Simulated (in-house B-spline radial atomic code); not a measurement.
Inner levels of radium as electrons are removed. A shift is the extra binding of the orbital against the neutral atom ([Rn] 7s2). The density at the nucleus is averaged over the nuclear charge. Computed with a radial B-spline atomic code at the basis-set limit: Dirac-Hartree-Fock, jj configuration that fills j = l - 1/2 first, finite nuclei.

A number in brackets counts the electrons of a j subshell.

```
  ion                configuration  shift of 4f7/2 (eV)  shift of 4d3/2 (eV)  shift of 4p1/2 (eV)  radius of 4f7/2 (bohr)  radius of 4d3/2 (bohr)  radius of 4p1/2 (bohr)  Σ<r²> (bohr²)  change of density at nucleus (bohr⁻³)
Ra27+           [Kr] 4d10 4f14 5s1               685.53               684.93               687.77                 0.37251                 0.36991                 0.34068         6.0236                               -3503.79
Ra28+               [Kr] 4d10 4f14               726.19               725.56               728.64                 0.37107                 0.36914                 0.34034         5.4953                               -8332.99
Ra29+  [Kr] 4d10 4f5/2(6) 4f7/2(7)               783.24               782.75               787.43                 0.36659                  0.3667                 0.33901         5.2501                               -8033.97
Ra30+  [Kr] 4d10 4f5/2(6) 4f7/2(6)               841.39               840.88                847.2                 0.36225                 0.36426                 0.33765         5.0159                               -7718.78
Ra31+  [Kr] 4d10 4f5/2(6) 4f7/2(5)                    ?                    ?                    ?                       ?                       ?                       ?              ?                                      ?
Ra32+  [Kr] 4d10 4f5/2(6) 4f7/2(4)               960.93               959.97               969.59                 0.35399                 0.35938                 0.33487         4.5769                               -7039.47
Ra33+  [Kr] 4d10 4f5/2(6) 4f7/2(3)                    ?                    ?                    ?                       ?                       ?                       ?              ?                                      ?
Ra34+  [Kr] 4d10 4f5/2(6) 4f7/2(2)              1084.74              1082.72              1095.67                 0.34622                 0.35452                   0.332         4.1732                               -6295.56
Ra35+  [Kr] 4d10 4f5/2(6) 4f7/2(1)              1148.22              1145.45              1160.06                  0.3425                  0.3521                 0.33055         3.9833                               -5899.21
```

Task: Fill in the row of Ra31+.

Result: shift of 4f7/2 (eV): 900.62; shift of 4d3/2 (eV): 899.96; shift of 4p1/2 (eV): 907.93; radius of 4f7/2 (bohr): 0.35806; radius of 4d3/2 (bohr): 0.36181; radius of 4p1/2 (bohr): 0.33627; Σ<r²> (bohr²): 4.7917; change of density at nucleus (bohr⁻³): -7387.21.

Task: Fill in the row of Ra33+.

Result: shift of 4f7/2 (eV): 1022.31; shift of 4d3/2 (eV): 1020.89; shift of 4p1/2 (eV): 1032.17; radius of 4f7/2 (bohr): 0.35004; radius of 4d3/2 (bohr): 0.35694; radius of 4p1/2 (bohr): 0.33345; Σ<r²> (bohr²): 4.3709; change of density at nucleus (bohr⁻³): -6675.59.

Time and hardware: 10 timed runs behind this took 0.57 to 3.2 s of wall time each (median 0.93 s), on one thread (processor not recorded).
